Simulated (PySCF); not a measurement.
NICS in isomers of C8H13OP.

Probes without a nucleus sit at each ring's centroid and 1 Å off its mean plane on both sides; NICS is minus the shielding there, NICSzz its component along the normal. Level: GIAO PBE0/pcSseg-1 (PySCF, non-relativistic, gas phase) on the GFN2-xTB geometries, one conformer each. Atom numbers follow the mapped SMILES.

Question: Order these rings by mean NICS(1)zz, lowest (most negative) first (ppm).
A. ring C2–C3–P5 in `[CH3:1][C:2]1=[C:3]([CH3:4])[P:5]1(=[O:6])[CH:7]1[CH2:8][CH2:9][CH2:10]1`
B. ring P3–C4–C5–C6–C9 in `[CH2:1]=[CH:2][P:3]1[CH2:4][CH2:5][C:6]([O:7][CH3:8])=[C:9]1[CH3:10]`
C. ring C7–C8–C9–C10 in `[CH:1]#[C:2][CH2:3][P@:4]([CH3:5])(=[O:6])[CH:7]1[CH2:8][CH2:9][CH2:10]1`
D. ring C6–C7–C8–O9–C10 in `[CH3:1][CH:2]([CH3:3])[P:4]([CH3:5])[c:6]1[cH:7][cH:8][o:9][cH:10]1`
E. ring P4–C5–C6–C7–C9–C10 in `[CH3:1]/[CH:2]=[CH:3]\[P:4]1[CH2:5][CH2:6][C:7](=[O:8])[CH2:9][CH2:10]1`
F. ring C2–O3–C4–C9–P10 in `[CH3:1][c:2]1[o:3][c:4]([C:5]([CH3:6])([CH3:7])[CH3:8])[cH:9][p:10]1`

Answer: D (-26.9), F (-23.2), A (-11.5), B (-1.4), E (3.8), C (5.5).

```csv
SMILES,ring,NICS(0),NICS(1),NICS(1)zz,HOMA,rms pucker (Å),ring atoms with four or more neighbours
CC(C)P(C)c1ccoc1,5-membered ring with O; formal bonds all aromatic,-11.6,-10.4,-26.9,0.48,0.00,0
Cc1oc(C(C)(C)C)cp1,5-membered ring with O and P; formal bonds all aromatic,-10.5,-10.3,-23.2,0.47,0.00,0
CC1=C(C)P1(=O)C1CCC1,"3-membered ring with P; formal bonds 1 double, 2 single",-16.2,-8.5,-11.5,–,0.00,1
C=CP1CCC(OC)=C1C,"5-membered ring with P; formal bonds 1 double, 4 single",-4.1,-3.1,-1.4,–,0.09,2
C/C=C\P1CCC(=O)CC1,6-membered ring with P; formal bonds all single,-1.6,-1.9,3.8,–,0.29,4
C#CC[P@](C)(=O)C1CCC1,4-membered carbocycle; formal bonds all single,0.5,0.0,5.5,–,0.07,4
```

NICS(0) gives another order. The isotropic NICS(1) gives the same order. HOMA uses Krygowski's 1993 parameters; it is left out where a ring has a four-coordinate atom, a triple bond, no multiple bond or a kind of bond without parameters. NICS(1) and NICS(1)zz are means over the two faces.

Timing: 6 timed runs behind this (PBE0/pcSseg-1 NMR shielding; inputs of 23 atoms) needed 52 to 97 s of wall time each (median 65 s), on one thread of Arm Neoverse V1 or Intel Xeon Platinum 8488C (where recorded). Some hosts were shared with other jobs, which can slow a run.
